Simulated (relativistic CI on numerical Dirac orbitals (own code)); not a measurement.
Calculated levels, Cn⁸⁺

Calculated at this level of theory: Dirac-Coulomb-Breit CI, KLI orbitals optimised for each configuration, model QED (radiative potential, 1s self-energy scaled to tabulated hydrogen-like ionisation energies up to Z = 110 and extrapolated), unscaled Slater integrals (own radial code, finite nucleus).

Configuration list (outside the closed core [Xe] 4f14 5d10): 5f¹⁴6s²6p⁶6d⁴, 5f¹⁴6s²6p⁶6d³7s, 5f¹⁴6s²6p⁶6d³6f, 5f¹⁴6s²6p⁶6d³7p, 5f¹⁴6s²6p⁶6d²7s7p, 5f¹⁴6s²6p⁵6d⁵, 5f¹⁴6s²6p⁶6d²6f7s, 5f¹⁴6s²6p⁶6d³6g, 5f¹⁴6s²6p⁶6d³7d, 5f¹⁴6s²6p⁶6d³8s, 5f¹⁴6s²6p⁶6d³8p, 5f¹⁴6s²6p⁶6d³5g, 5f¹⁴6s²6p⁶6d³7f, 5f¹⁴6s²6p⁶6d²5g7p, 5f¹³6s²6p⁶6d⁵, 5f¹⁴6s²6p⁶6d³9s, 5f¹⁴6s²6p⁵6d⁴7s, 5f¹⁴6s6p⁶6d⁵, 5f¹⁴6s²6p⁶6d²6g7p, 5f¹⁴6s²6p⁶6d²5g6f, 5f¹⁴6s²6p⁵6d⁴8s, 5f¹⁴6s²6p⁶6d²7s², 5f¹⁴6s²6p⁶6d6f7s², 5f¹⁴6s²6p⁶6d7s²7p, 5f¹⁴6s²6p⁶6d6g7s², 5f¹⁴6s²6p⁶6d7s²7d, 5f¹⁴6s²6p⁶6d²6f², 5f¹⁴6s²6p⁶6d6f²7s, 5f¹⁴6s²6p⁶6d6f³, 5f¹⁴6s²6p⁶6d6f²7p, 5f¹⁴6s²6p⁶6d6f²6g, 5f¹⁴6s²6p⁶6d6f²7d, 5f¹⁴6s²6p⁶6d²7p², 5f¹⁴6s²6p⁶6d7s7p², 5f¹⁴6s²6p⁶6d6f7p², 5f¹⁴6s²6p⁶6d7p³, 5f¹⁴6s²6p⁶6d6g7p², 5f¹⁴6s²6p⁶6d7p²7d, 5f¹⁴6s²6p⁶6d²5g7s, 5f¹⁴6s²6p⁶6d5g7s², 5f¹⁴6s²6p⁶6d5g6f7s, 5f¹⁴6s²6p⁶6d5g7s7p, 5f¹⁴6s²6p⁶6d5g6g7s, 5f¹⁴6s²6p⁶6d5g7s7d. Double excitations out of closed p, d and f shells are left out; levels of such configurations are missing from the list, as are those of other unlisted configurations, and high levels can miss mixing partners. These lack a partner that the ground configuration has and come out too high: 5f¹⁴6s²6p⁶6d³8s, 5f¹⁴6s²6p⁶6d³8p, 5f¹⁴6s²6p⁶6d³5g, 5f¹⁴6s²6p⁶6d³7f, 5f¹⁴6s²6p⁶6d³9s.

The lowest level is 5f¹⁴6s²6p⁶6d⁴ ³P0, with 56 % of that term; Hund's rules for 5f¹⁴6s²6p⁶6d⁴ give ⁵D with J = 0, of which the calculation keeps J, while another term leads.

| No. | Configuration | Term | J | E (cm⁻¹) | % | Landé g | Lifetime (s) |
| --- | --- | --- | --- | --- | --- | --- | --- |
| 1 | 5f¹⁴6s²6p⁶6d⁴ | ³P | 0 | 0.0 | 56 |  |  |
| 2 | 5f¹⁴6s²6p⁶6d⁴ | ⁵D | 1 | 25730.7 | 64 | 1.500 | 2.11e-03 |
| 3 | 5f¹⁴6s²6p⁶6d⁴ | ⁵D | 2 | 37817.8 | 57 | 1.308 | 2.09e-02 |
| 4 | 5f¹⁴6s²6p⁶6d⁴ | ³F | 4 | 39960.3 | 31 | 1.114 |  |
| 5 | 5f¹⁴6s²6p⁶6d⁴ | ⁵D | 3 | 42593.9 | 36 | 1.218 | 4.06e-01 |
| 6 | 5f¹⁴6s²6p⁶6d⁴ | ⁵D | 0 | 61246.9 | 62 |  | 5.84e-04 |
| 7 | 5f¹⁴6s²6p⁶6d⁴ | ⁵D | 2 | 63882.7 | 32 | 1.124 | 9.85e-04 |
| 8 | 5f¹⁴6s²6p⁶6d⁴ | ³H | 4 | 65188.4 | 41 | 1.153 | 1.99e-03 |
| 9 | 5f¹⁴6s²6p⁶6d⁴ | ³G | 3 | 66764.3 | 43 | 1.104 | 1.78e-03 |
| 10 | 5f¹⁴6s²6p⁶6d⁴ | ³P | 1 | 71917.6 | 48 | 1.199 | 1.47e-03 |
| 11 | 5f¹⁴6s²6p⁶6d⁴ | ³H | 5 | 72468.4 | 69 | 1.085 | 3.32e-03 |
| 12 | 5f¹⁴6s²6p⁶6d⁴ | ³H | 6 | 76555.5 | 54 | 1.090 | 1.09e+00 |
| 13 | 5f¹⁴6s²6p⁶6d⁴ | ³D | 2 | 78509.4 | 36 | 1.152 | 5.38e-03 |
| 14 | 5f¹⁴6s²6p⁶6d⁴ | ³F | 3 | 79223.3 | 44 | 1.120 | 2.25e-03 |
| 15 | 5f¹⁴6s²6p⁶6d⁴ | ³G | 4 | 79984.9 | 59 | 1.033 | 7.17e-03 |
| 16 | 5f¹⁴6s²6p⁶6d⁴ | ³F | 2 | 90660.9 | 45 | 0.995 | 8.75e-04 |
| 17 | 5f¹⁴6s²6p⁶6d⁴ | ³F | 4 | 94633.6 | 52 | 1.236 | 1.44e-03 |
| 18 | 5f¹⁴6s²6p⁶6d⁴ | ³F | 3 | 102213.1 | 44 | 1.147 | 5.86e-04 |
| 19 | 5f¹⁴6s²6p⁶6d⁴ | ¹G | 4 | 104794.1 | 35 | 1.110 | 8.60e-04 |
| 20 | 5f¹⁴6s²6p⁶6d⁴ | ³P | 2 | 105022.3 | 48 | 1.271 | 3.37e-03 |
| 21 | 5f¹⁴6s²6p⁶6d⁴ | ³D | 1 | 106448.2 | 61 | 0.839 | 4.68e-04 |
| 22 | 5f¹⁴6s²6p⁶6d⁴ | ³G | 5 | 108691.4 | 67 | 1.148 | 1.27e-03 |
| 23 | 5f¹⁴6s²6p⁶6d⁴ | ¹I | 6 | 111299.6 | 54 | 1.076 | 1.35e-03 |
| 24 | 5f¹⁴6s²6p⁶6d⁴ | ³P | 0 | 111726.3 | 52 |  | 8.55e-04 |
| 25 | 5f¹⁴6s²6p⁶6d⁴ | ³F | 2 | 115338.6 | 56 | 1.001 | 6.56e-04 |
| 26 | 5f¹⁴6s²6p⁶6d⁴ | ¹F | 3 | 117601.9 | 41 | 1.087 | 9.65e-04 |
| 27 | 5f¹⁴6s²6p⁶6d³7s | ⁵F | 1 | 119997.9 | 65 | 0.233 | 5.74e-04 |
| 28 | 5f¹⁴6s²6p⁶6d³7s | ⁵F | 2 | 126572.8 | 48 | 1.082 | 2.65e-04 |
| 29 | 5f¹⁴6s²6p⁶6d⁴ | ³P | 1 | 129942.1 | 86 | 1.440 | 6.76e-04 |
| 30 | 5f¹⁴6s²6p⁶6d⁴ | ³F | 3 | 131235.6 | 69 | 1.071 | 1.05e-03 |
| 31 | 5f¹⁴6s²6p⁶6d⁴ | ¹S | 0 | 132205.4 | 63 |  | 1.45e-03 |
| 32 | 5f¹⁴6s²6p⁶6d⁴ | ¹G | 4 | 133264.6 | 69 | 1.043 | 7.14e-04 |
| 33 | 5f¹⁴6s²6p⁶6d⁴ | ¹D | 2 | 134882.7 | 57 | 1.112 | 8.28e-04 |
| 34 | 5f¹⁴6s²6p⁶6d⁴ | ³F | 4 | 146337.6 | 49 | 1.160 | 4.02e-04 |
| 35 | 5f¹⁴6s²6p⁶6d³7s | ⁵F | 3 | 147405.0 | 82 | 1.235 | 2.68e-04 |
| 36 | 5f¹⁴6s²6p⁶6d³7s | ⁵F | 2 | 151348.9 | 35 | 1.304 | 2.02e-04 |
| 37 | 5f¹⁴6s²6p⁶6d³7s | ⁵P | 1 | 156272.4 | 58 | 1.944 | 2.13e-04 |
| 38 | 5f¹⁴6s²6p⁶6d³7s | ⁵F | 4 | 157618.3 | 56 | 1.220 | 2.66e-04 |
| 39 | 5f¹⁴6s²6p⁶6d⁴ | ¹D | 2 | 157683.4 | 45 | 1.077 | 3.50e-04 |
| 40 | 5f¹⁴6s²6p⁶6d³7s | ³G | 5 | 162061.7 | 42 | 1.210 | 2.03e-04 |
| 41 | 5f¹⁴6s²6p⁶6d³7s | ³F | 2 | 165265.3 | 53 | 0.996 | 1.13e-04 |
| 42 | 5f¹⁴6s²6p⁶6d³7s | ³G | 3 | 168809.6 | 57 | 0.912 | 1.72e-04 |
| 43 | 5f¹⁴6s²6p⁶6d³7s | ³H | 4 | 170178.9 | 50 | 0.955 | 1.78e-04 |
| 44 | 5f¹⁴6s²6p⁶6d³7s | ¹P | 1 | 170983.3 | 33 | 1.052 | 1.25e-04 |
| 45 | 5f¹⁴6s²6p⁶6d³7s | ³P | 0 | 173287.7 | 93 |  | 1.56e-04 |
| 46 | 5f¹⁴6s²6p⁶6d³7s | ⁵P | 3 | 177684.5 | 70 | 1.524 | 1.32e-04 |
| 47 | 5f¹⁴6s²6p⁶6d⁴ | ¹S | 0 | 183884.6 | 61 |  | 2.49e-04 |
| 48 | 5f¹⁴6s²6p⁶6d³7s | ⁵F | 4 | 188822.0 | 34 | 1.162 | 1.27e-04 |
| 49 | 5f¹⁴6s²6p⁶6d³7s | ⁵F | 5 | 189614.7 | 48 | 1.207 | 1.58e-04 |
| 50 | 5f¹⁴6s²6p⁶6d³7s | ³F | 2 | 192472.8 | 33 | 1.122 | 1.05e-04 |
| 51 | 5f¹⁴6s²6p⁶6d³7s | ³F | 3 | 196105.5 | 47 | 1.071 | 9.96e-05 |
| 52 | 5f¹⁴6s²6p⁶6d³7s | ³P | 1 | 197361.0 | 49 | 1.659 | 1.19e-04 |
| 53 | 5f¹⁴6s²6p⁶6d³7s | ³D | 2 | 198121.3 | 37 | 1.228 | 1.09e-04 |
| 54 | 5f¹⁴6s²6p⁶6d³7s | ³H | 6 | 202127.8 | 99 | 1.166 | 1.45e-04 |
| 55 | 5f¹⁴6s²6p⁶6d³7s | ³F | 4 | 202785.0 | 48 | 1.060 | 1.03e-04 |
| 56 | 5f¹⁴6s²6p⁶6d³7s | ³F | 3 | 205232.2 | 46 | 1.210 | 1.06e-04 |
| 57 | 5f¹⁴6s²6p⁶6d³7s | ³P | 1 | 207922.0 | 51 | 1.016 | 9.58e-05 |
| 58 | 5f¹⁴6s²6p⁶6d³7s | ³D | 3 | 209882.3 | 55 | 1.244 | 1.05e-04 |
| 59 | 5f¹⁴6s²6p⁶6d³7s | ¹H | 5 | 211098.4 | 59 | 1.034 | 1.12e-04 |
| 60 | 5f¹⁴6s²6p⁶6d³7s | ³P | 0 | 212360.2 | 89 |  | 7.84e-05 |
| 61 | 5f¹⁴6s²6p⁶6d³7s | ³P | 2 | 213112.5 | 29 | 1.161 | 8.93e-05 |
| 62 | 5f¹⁴6s²6p⁶6d³7s | ³F | 4 | 213227.1 | 78 | 1.204 | 1.05e-04 |
| 63 | 5f¹⁴6s²6p⁶6d³7p | ³F° | 2 | 217525.8 | 38 | 0.670 | 6.38e-10 |
| 64 | 5f¹⁴6s²6p⁶6d³7s | ¹D | 2 | 218872.5 | 28 | 1.068 | 9.54e-05 |
| 65 | 5f¹⁴6s²6p⁶6d³7s | ¹F | 3 | 222898.8 | 67 | 1.047 | 9.56e-05 |
| 66 | 5f¹⁴6s²6p⁶6d³7p | ³D° | 1 | 227159.4 | 43 | 0.646 | 1.03e-10 |
| 67 | 5f¹⁴6s²6p⁶6d³7s | ³G | 5 | 228764.8 | 53 | 1.181 | 1.00e-04 |
| 68 | 5f¹⁴6s²6p⁶6d³7s | ³P | 2 | 229089.6 | 42 | 1.277 | 9.20e-05 |
| 69 | 5f¹⁴6s²6p⁶6d³7s | ³D | 1 | 230997.6 | 64 | 0.732 | 9.37e-05 |
| 70 | 5f¹⁴6s²6p⁶6d³7s | ³F | 4 | 239924.7 | 39 | 1.096 | 7.33e-05 |

Energies count from the lowest computed level; ° marks odd parity; lifetimes are radiative, by E1, M1, E2 decay to levels of this space only; some are left blank where a channel outside the calculation adds to the decay or the decay crosses a small, uncertain gap.

The mean weight of the leading LS term, summed over parents, in these 70 levels is 53 %, and that of the leading jj configuration (from the same eigenvectors) 84 %, so jj coupling describes them better and the LS labels are nominal.

At this charge configurations can still be misplaced by up to about 7 % of their energy. Terms inside the open d or f shell come out 10 to 20 % too wide with unscaled integrals. Levels and lines within the n = 5 or 6 shells can be off by up to 10 % or somewhat more, and those that change n by about 2 %, since core polarisation is missing.

LS names give the leading component of a level, which can be under half, so a name can repeat, a term be missing and a line seem to break the LS rules.

Time and hardware: the calculation behind this took 14 s (wall time) on one thread of Intel Xeon 6975P-C (Granite Rapids). The host was shared, so the time is rough.
